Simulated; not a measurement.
Compare A (`SC[SiH2][SbH2]`) with its isomer B (`[SiH3][CH](S)[SbH2]`).

Calculated with an electronic-structure code (gas phase, PBE0-D4/def2-TZVP geometries, no zero-point term in ΔE). CCSD(T)/CBS adds triple-zeta CCSD(T) − MP2 to the extrapolated MP2 energy (def2 sets, frozen cores). Functionals use def2-TZVPP. B3LYP here is the variant with VWN-RPA as its local correlation; programs differ in this. def2 core potentials past Kr. For Sb outer-core shells are correlated without core-valence functions, which leaves a few kJ/mol of doubt a bond. One conformer a species, not always the lowest.

Problem. Which is lower in electronic energy at CCSD(T)/CBS, and by how much? (Estimate.)

Solution. The program gave: A, by 55.7 kJ/mol.

Problem. Give E(B) − E(A) in kJ/mol with CCSD/def2-TZVPP, PBE0-D4, r2SCAN-D4, HF/def2-TZVPP, B2PLYP, CCSD(T)/def2-TZVPP, B3LYP. (Estimate.)

Solution. The program gave: CCSD/def2-TZVPP 57.3, PBE0-D4 68.2, r2SCAN-D4 65.9, HF/def2-TZVPP 67.7, B2PLYP 61.5, CCSD(T)/def2-TZVPP 54.9, B3LYP 68.5. None reverses the order clearly.

Largest T1 diagnostic: 0.013.

In def2-TZVPP, CCSD(T) changes the Hartree–Fock value by −12.8 kJ/mol (the triples alone add −2.5 kJ/mol) and MP2 changes it by −16.8 kJ/mol. The D4 term adds −7.5 kJ/mol with B3LYP and −3.6 kJ/mol with PBE0; it sums over pairs of atoms, weighted by their polarisabilities, and B3LYP, whose exchange is more repulsive, gets the larger term.

Wall-clock times of runs on species here (11 atoms): PBE0-D4/def2-TZVPP single point (2 runs), 4.1 to 4.7 s each; r2SCAN-D4/def2-TZVPP single point (2 runs), 6.5 to 7.5 s each; PBE0-D4/def2-TZVP relaxation (2 runs), 36 to 47 s each; PBE0-D4/def2-TZVP vibrational analysis, 3.7 min; CCSD(T)/def2-TZVPP single point (2 runs), 4.2 to 5 min each. They ran on 4 threads of Arm Neoverse V1. The hosts were shared, and the program was a development build.
